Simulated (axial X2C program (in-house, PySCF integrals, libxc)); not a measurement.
Md: configurations by level of theory

Computed with an in-house all-electron X2C program for linear molecules (integrals from PySCF), basis dyall-v3z (cores contracted in-house), spin-free (one-electron X2C) and two-component (2c, atomic mean-field Coulomb and Gaunt terms). Energies in eV from the lowest row of each column (rows without correlated energies are left out; n/a marks j-coupled starts, which PBE0 does not hold); electrons by l are Mulliken totals of the Hartree–Fock solution, and PBE0 can relax to another configuration under the same block occupation. Coupled cluster uses truncated natural virtuals with an MP2 remainder. Frozen shells in the correlated columns: 5 s, 4 p, 3 d, 1 f.

Spin-free determinants:

| electrons by l | M_S, M_L | HF | MP2 | PBE0 |
| --- | --- | --- | --- | --- |
| s13 p30 d30 f28 | 1/2, 0 | 3.58 | 0.00 | 1.33 |
| s14 p30 d30 f27 | 1/2, 0 | 0.00 | 0.09 | 0.00 |
| s14 p30 d30 f27 | 1/2, 3 | 0.02 | 0.10 | 0.23 |
| s14 p30 d30 f27 | 1/2, 1 | 0.06 | 0.13 | 0.02 |
| s14 p30 d30 f27 | 1/2, 2 | 0.11 | 0.16 | 0.01 |

Two-component determinants:

| electrons by l | 2M_J | HF | MP2 | PBE0 |
| --- | --- | --- | --- | --- |
| s14 p30 d30 f27 | 7 | 0.00 | 0.00 | 0.17 |
| s14 p30 d30 f27 | 1 | 0.00 | 0.01 | 0.11 |
| s14 p30 d30 f27 | 3 | 0.06 | 0.04 | 0.03 |
| s14 p30 d30 f27 | 5 | 0.09 | 0.06 | 0.00 |

Tabulated ground level (NIST Atomic Spectra Database, from theory): J = 7/2; in such heavy atoms levels mix terms and configurations.

Single determinants need not be terms or J levels, so several rows can belong to one term; PBE0 has no current term and treats spin collinearly, and Hartree–Fock breaks spherical symmetry, which spreads rows that should be degenerate. The search is wide but not exhaustive and can miss a configuration; gaps between s and d configurations can be off by some tenths of an eV with this basis and core.

The run took 95 s on 1 thread of Arm Neoverse V1, with other jobs on the host.
